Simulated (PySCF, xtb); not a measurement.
B(CCH)(Cl)(F) (C₂HBClF), SMILES C#CB(F)Cl.

Harmonic wavenumbers (cm⁻¹) from GFN2-xTB (xtb 6.7.1) at its own minimum, in rising order: 121, 195, 317, 416, 497, 559, 685, 701, 971, 1244, 2208, 3365.

### Question
What does PBE-D3(BJ)/def2-SVP run with PySCF 2.14.0 give at its own minimum? (An estimate is asked for; the answer gives what the named calculation found.)

### Answer
144, 218, 343, 452, 584, 598, 673, 737, 1060, 1319, 2123, 3392. Paired by order, the mean absolute difference is 46 cm⁻¹ and the zero-point energies are 16.1 and 16.6 kcal/mol.
